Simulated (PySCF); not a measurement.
All of these have the formula C4H6F2O2Si. The calculation used PySCF 2.14.0, density-fitted response routines, TDDFT CAM-B3LYP/def2-SVPD, vertical, gas phase, core orbitals frozen in the response. Geometries: GFN2-xTB; one conformer of each isolated species. Triplets are in the Tamm–Dancoff approximation.

Question: Rank by computed LUMO energy, highest first.
A. `O=C(O)/C=C(\F)C[SiH2]F`
B. `CC([SiH2]OC=O)=C(F)F`
C. `O=C/C(=C\O[SiH3])C(F)F`
D. `O=C1CO[C@@H]([SiH2]F)[C@@H]1F`
E. `O=C1CC(O[SiH](F)F)C1`

Answer: B (0.57 eV), E (0.08 eV), A (-0.43 eV), D (-0.59 eV), C (-1.30 eV).

```tsv
SMILES	LUMO (eV)	HOMO (eV)	α (au)	S1 (eV)	first f ≥ 0.01 (nm)	S1 mainly
CC([SiH2]OC=O)=C(F)F	0.57	-9.03	79.0	5.81	181	H-1→L (81%)
O=C1CC(O[SiH](F)F)C1	0.08	-9.04	71.6	4.29	171	H→L (94%)
O=C(O)/C=C(\F)C[SiH2]F	-0.43	-9.24	83.8	5.07	207	H-1→L (89%)
O=C1CO[C@@H]([SiH2]F)[C@@H]1F	-0.59	-9.05	74.6	3.95	228	H→L (55%)
O=C/C(=C\O[SiH3])C(F)F	-1.30	-9.14	82.4	4.04	256	H-1→L (89%)
```

H and L stand for HOMO and LUMO.

- `CC([SiH2]OC=O)=C(F)F`: S1 has the pattern of n→π* at C=O.
- `O=C1CC(O[SiH](F)F)C1`: S1 has the pattern of n→π* at C=O.
- `O=C(O)/C=C(\F)C[SiH2]F`: Löwdin shares by element: HOMO carbon 64% or more, oxygen 10% or more (atoms not listed hold the other 26%); LUMO carbon 56% or more, oxygen 12% or more (atoms not listed hold the other 31%).
- `O=C1CO[C@@H]([SiH2]F)[C@@H]1F`: Löwdin shares by element: HOMO oxygen 50%, carbon 18% or more (atoms not listed hold the other 32%); LUMO carbon 50% or more, oxygen 28% or more (atoms not listed hold the other 21%).
- `O=C/C(=C\O[SiH3])C(F)F`: Löwdin shares by element: HOMO carbon 46% or more, oxygen 30% (atoms not listed hold the other 23%); LUMO carbon 59% or more, oxygen 17% or more (atoms not listed hold the other 24%).

Run times: 5 timed runs behind this (TDDFT CAM-B3LYP/def2-SVPD; inputs of 15 atoms) took 1.8 to 2.3 min of wall time each (median 2.2 min), on one thread of Arm Neoverse N1 (where recorded). Some hosts were shared with other jobs, which can slow a run.
